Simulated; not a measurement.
`S[CH2][GaH2]` + H₂S → `[SH][GaH2]` + CH₃SH  (ligand exchange at a Ga–C bond)

Computed with an electronic-structure code on PBE0-D4/def2-TZVP structures; ΔE is electronic, products minus reactants. CCSD(T)/CBS is the MP2 limit (def2-TZVPP, def2-QZVPP) plus CCSD(T) − MP2 in def2-TZVPP, frozen cores. This one scheme is used for every species. Functionals use def2-TZVPP. B3LYP here is the variant with VWN-RPA as its local correlation; programs differ in this. HSE06 is defined as in plane-wave codes. For Ga outer-core shells are correlated without core-valence functions, which leaves a few kJ/mol of doubt a bond. Scalar relativity is left out up to krypton. Each species was taken in one conformer, which may not be the lowest. Close contacts that the SMILES don't draw, and that count in the energies: Ga···S 2.62 Å in `S[CH2][GaH2]`.

| level | ΔE (kJ/mol) | difference from CCSD(T)/CBS |
| --- | --- | --- |
| LDA (SPW92) | -90.7 | 8.9 |
| PBE-D4 | -99.9 | -0.3 |
| revPBE-D4 | -99.8 | -0.2 |
| BLYP-D4 | -103.9 | -4.3 |
| r2SCAN-D4 | -103.1 | -3.5 |
| B97M-V | -106.3 | -6.7 |
| PBE0-D4 | -104.6 | -5.0 |
| r2SCAN0-D4 | -106.5 | -6.9 |
| HSE06-D4 | -104.7 | -5.1 |
| BHLYP-D4 | -113.0 | -13.4 |
| CAM-B3LYP-D4 | -108.0 | -8.4 |
| ωB97X-V | -106.7 | -7.1 |
| ωB97M-V | -103.5 | -3.9 |
| B2PLYP | -108.7 | -9.1 |
| PBE-QIDH | -105.7 | -6.1 |
| revPBE | -107.6 | -8.0 |
| BLYP | -110.9 | -11.3 |
| r2SCAN | -103.9 | -4.3 |
| PBE0 | -107.4 | -7.8 |
| B3LYP | -113.0 | -13.4 |
| r2SCANh | -105.4 | -5.8 |
| r2SCAN0 | -107.5 | -7.9 |
| HSE06 | -107.5 | -7.9 |
| BHLYP | -117.8 | -18.2 |
| CAM-B3LYP | -111.0 | -11.4 |
| LC-ωPBE | -106.7 | -7.1 |
| RPA@PBE/def2-TZVPP | -95.8 | 3.8 |
| HF/def2-SVP | -129.6 | -30.0 |
| MP2/def2-SVP | -107.5 | -7.9 |
| CCSD(T)/def2-SVP | -106.6 | -7.0 |
| HF/def2-TZVPP | -130.2 | -30.6 |
| MP2/def2-TZVPP | -99.9 | -0.3 |
| SCS-MP2/def2-TZVPP | -103.7 | -4.1 |
| CCSD/def2-TZVPP | -103.9 | -4.3 |
| CCSD(T)/def2-TZVPP | -100.0 | -0.4 |
| HF/def2-QZVPP | -130.5 | -30.9 |
| MP2/def2-QZVPP | -99.7 | -0.1 |
| SCS-MP2/def2-QZVPP | -104.1 | -4.5 |
| MP2/CBS(def2) | -99.4 | 0.2 |
| CCSD/CBS(def2) | -103.4 | -3.8 |
| CCSD(T)/CBS | -99.6 | 0 |

Problem. What do rigid-rotor, harmonic-oscillator terms from PBE0-D4/def2-TZVP frequencies (298.15 K, 1 bar) make of the CCSD(T)/CBS value? (Estimate.)

Solution. The program gave: ΔZPE = +10.5 kJ/mol, ΔH = -90.6 kJ/mol, ΔS = 14 J/(mol·K), ΔG = -94.8 kJ/mol.

Largest T1 diagnostic among the species: 0.013.

From r2SCAN to r2SCAN0 (25 % exact exchange), in def2-TZVPP and without D4, ΔE moves by −3.5 kJ/mol. Leaving LDA and LC-ωPBE aside and taking each functional with its dispersion term where it has one, the values spread over 13.2 kJ/mol, from BHLYP-D4 to revPBE-D4. LDA lies +12.5 kJ/mol from PBE without D4. At CCSD(T), def2-SVP lies −7.0 kJ/mol from the extrapolated value and def2-TZVPP −0.4 kJ/mol.

CCSD(T)/CBS has its own doubt, a few kJ/mol and more with outer-core shells, so smaller differences from it don't rank the levels.

Wall times of runs on species here (3 to 8 atoms): CCSD(T)/def2-SVP single point (4 runs), 0.15 to 3.2 s each on 2 to 4 threads; PBE0-D4/def2-TZVPP single point (4 runs), 0.25 to 3.3 s each on 2 to 4 threads; HSE06-D4/def2-TZVPP single point, 1.6 s on 2 threads; BHLYP-D4/def2-TZVPP single point (4 runs), 0.4 to 75 s each on 2 to 4 threads; PBE0-D4/def2-TZVP relaxation (4 runs), 0.6 to 24 s each on 2 to 4 threads; PBE0-D4/def2-TZVP vibrational analysis (4 runs), 2.9 to 93 s each on 2 to 4 threads. They ran on Arm Neoverse V2 or Intel Xeon 6975P-C (where recorded). Some hosts were shared, so the times are rough. The program was a development build.
